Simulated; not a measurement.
Reaction (redistribution): `N[SiH](F)CO` + `[OH][GeH2][F]` → `OC[SiH](O)F` + `[NH2][GeH2][F]`

Gas-phase electronic energies from the program, PBE0-D4/def2-TZVP geometries. CCSD(T)/CBS is the MP2 limit (def2-TZVPP, def2-QZVPP) plus CCSD(T) − MP2 in def2-TZVPP, frozen cores. DFT in def2-TZVPP. For Ge outer-core shells are correlated without core-valence functions, which leaves a few kJ/mol of doubt a bond. Scalar relativity is left out up to krypton. Each species was taken in one conformer, which may not be the lowest.

`N[SiH](F)CO`:

Z-matrix (Å, degrees):
```
Si
F 1 1.607
C 1 1.878 2 108.1
N 1 1.692 2 114.4 3 -118.7
H 1 1.482 2 104.6 3 120.3
O 3 1.423 1 107.8 2 -84.1
H 3 1.098 1 109.7 2 37.7
H 3 1.099 1 108.8 2 154.8
H 4 1.005 1 123.4 2 -67.2
H 4 1.008 1 118.6 2 85.0
H 6 0.960 3 108.9 1 179.4
```

`[OH][GeH2][F]`:

Z-matrix (Å, degrees):
```
Ge
F 1 1.738
O 1 1.761 2 107.6
H 1 1.526 2 107.8 3 114.3
H 1 1.534 2 105.1 3 -119.6
H 3 0.960 1 113.6 2 -67.0
```

`OC[SiH](O)F`:

Cartesian coordinates in Å:
```
O -1.364 0.651 -0.763
C 0.047 0.838 -0.606
Si 0.705 -0.575 0.437
O -0.142 -0.670 1.826
F 0.462 -1.890 -0.449
H -1.501 -0.108 -1.338
H 0.175 1.790 -0.084
H 0.554 0.941 -1.574
H 2.139 -0.531 0.790
H -1.074 -0.446 1.761
```

`[NH2][GeH2][F]`:

Z-matrix (Å, degrees):
```
Ge
F 1 1.752
N 1 1.811 2 111.5
H 1 1.530 2 105.1 3 -118.3
H 1 1.530 2 105.1 3 118.3
H 3 1.009 1 116.2 2 65.7
H 3 1.009 1 116.2 2 -65.7
```

```tsv
level	ΔE (kJ/mol)
PBE-D4	-23.0
BHLYP-D4	-22.3
PBE	-23.3
CAM-B3LYP	-22.6
MP2/def2-SVP	-19.4
SCS-MP2/def2-QZVPP	-22.9
MP2/CBS(def2)	-24.0
CCSD/CBS(def2)	-24.2
```

Q: What does CCSD(T)/CBS give? (Estimate.)

A: the program gave: -24.5 kJ/mol. The listed levels differ from it by 1.5, 2.2, 1.2, 1.9, 5.1, 1.6, 0.5, 0.3 kJ/mol.

Q: What do rigid-rotor, harmonic-oscillator terms from PBE0-D4/def2-TZVP frequencies (298.15 K, 1 bar) make of the CCSD(T)/CBS value? (Estimate.)

A: the program gave: ΔZPE = +1.5 kJ/mol, ΔH = -23.6 kJ/mol, ΔS = -3 J/(mol·K), ΔG = -22.8 kJ/mol.

Largest T1 diagnostic among the species: 0.012.

Leaving LDA and LC-ωPBE aside and taking each functional with its dispersion term where it has one, the values, not all of them listed here, spread over 2.4 kJ/mol, from r2SCAN-D4 to revPBE-D4. At CCSD(T), def2-SVP lies +4.8 kJ/mol from the extrapolated value and def2-TZVPP +0.5 kJ/mol.

CCSD(T)/CBS has its own doubt, a few kJ/mol and more with outer-core shells, so smaller differences from it don't rank the levels.

Wall-clock times of runs on species here (6 to 11 atoms): revPBE-D4/def2-TZVPP single point (4 runs), 0.95 to 1.3 s each on 2 to 4 threads; PBE-D4/def2-TZVPP single point (4 runs), 1.2 to 2.3 s each on 2 to 4 threads; PBE0-D4/def2-TZVPP single point (4 runs), 1.3 to 2.7 s each on 2 to 4 threads; CCSD(T)/def2-QZVPP single point (2 runs), 3.1 to 8 s each on one NVIDIA H100 GPU, with 2 threads; PBE0-D4/def2-TZVP relaxation (4 runs), 11 to 44 s each on 2 to 4 threads; PBE0-D4/def2-TZVP vibrational analysis (4 runs), 44 to 91 s each on 2 to 4 threads. They ran on various AMD EPYC and Arm Neoverse processors (where recorded). Some hosts and some GPUs were shared with other jobs. The program was a development build.
